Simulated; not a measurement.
Program: an electronic-structure code. Geometries: PBE0-D4/def2-TZVP. ΔE: electronic, gas phase. CCSD(T)/CBS adds triple-zeta CCSD(T) − MP2 to the extrapolated MP2 energy (def2 sets, frozen cores). This one scheme is used for every species. Functionals use def2-TZVPP. B3LYP here is the variant with VWN-RPA as its local correlation; programs differ in this. For Se outer-core shells are correlated without core-valence functions, which leaves a few kJ/mol of doubt a bond. Scalar relativity is left out up to krypton. Each species was taken in one conformer, which may not be the lowest.

Consider the ligand exchange at a B–F bond: `FB[SeH]` + `C=N` → `C=NB[SeH]` + H–F.

`FB[SeH]`:

```xyz
5

F     0.334    0.344   -1.775
B     0.347    0.115   -0.475
Se   -1.345   -0.191    0.410
H     1.385    0.102    0.115
H    -0.722   -0.370    1.725
```

`C=N`:

```xyz
5

C     0.193    0.011   -0.339
N    -0.639   -0.498    0.460
H     0.786    0.911   -0.137
H     0.349   -0.463   -1.310
H    -0.689    0.039    1.326
```

`C=NB[SeH]`:

```xyz
8

C    -0.627   -1.691    0.016
N    -0.175   -0.546    0.158
B     0.313    0.710    0.306
Se    0.499    1.868   -1.266
H     0.029   -2.546   -0.183
H    -1.701   -1.897    0.085
H     0.627    1.107    1.385
H     1.035    2.997   -0.501
```

H–F:

Cartesian coordinates in Å:
```
F 0.406 0.108 0.187
H -0.406 -0.108 -0.187
```

(1) Is it downhill or uphill in electronic energy at CCSD(T)/CBS, and by how much? (Best estimate.)

(2) What do these levels give: r2SCAN-D4, B3LYP-D4, BHLYP-D4, CAM-B3LYP-D4, r2SCANh, LC-ωPBE, RPA@PBE/def2-TZVPP, HF/def2-SVP, CCSD/def2-SVP, MP2/def2-TZVPP, HF/def2-QZVPP, CCSD/CBS(def2)? (Estimate.)

Largest T1 diagnostic among the species: 0.013.

Answers

(1) The calculation gave: Uphill: ΔE = +39.5 kJ/mol.

(2) The program gave: r2SCAN-D4 35.9, B3LYP-D4 35.1, BHLYP-D4 42.7, CAM-B3LYP-D4 41.0, r2SCANh 37.6, LC-ωPBE 40.8, RPA@PBE/def2-TZVPP 55.0, HF/def2-SVP 63.6, CCSD/def2-SVP 54.8, MP2/def2-TZVPP 37.2, HF/def2-QZVPP 65.8, CCSD/CBS(def2) 42.6 kJ/mol.

The D4 term adds −6.6 kJ/mol with B3LYP and −3.7 kJ/mol with PBE0; it sums over pairs of atoms, weighted by their polarisabilities, and B3LYP, whose exchange is more repulsive, gets the larger term. In def2-TZVPP, CCSD(T) changes the Hartree–Fock value by −21.0 kJ/mol (the triples alone add −3.0 kJ/mol) and MP2 changes it by −28.8 kJ/mol.

Wall times of runs on species here (2 to 8 atoms): CCSD(T)/def2-SVP single point (4 runs), 0.15 to 7 s each; BHLYP-D4/def2-TZVPP single point (4 runs), 0.2 to 6 s each; B3LYP-D4/def2-TZVPP single point (4 runs), 0.25 to 6 s each; PBE0-D4/def2-TZVP relaxation (4 runs), 0.76 to 45 s each; CCSD(T)/def2-TZVPP single point (4 runs), 0.25 s to 2.4 min each; PBE0-D4/def2-TZVP vibrational analysis (4 runs), 1.2 s to 2.5 min each. They ran on 2 threads of Arm Neoverse V1 (where recorded). Some hosts were shared, and the program was a development build.
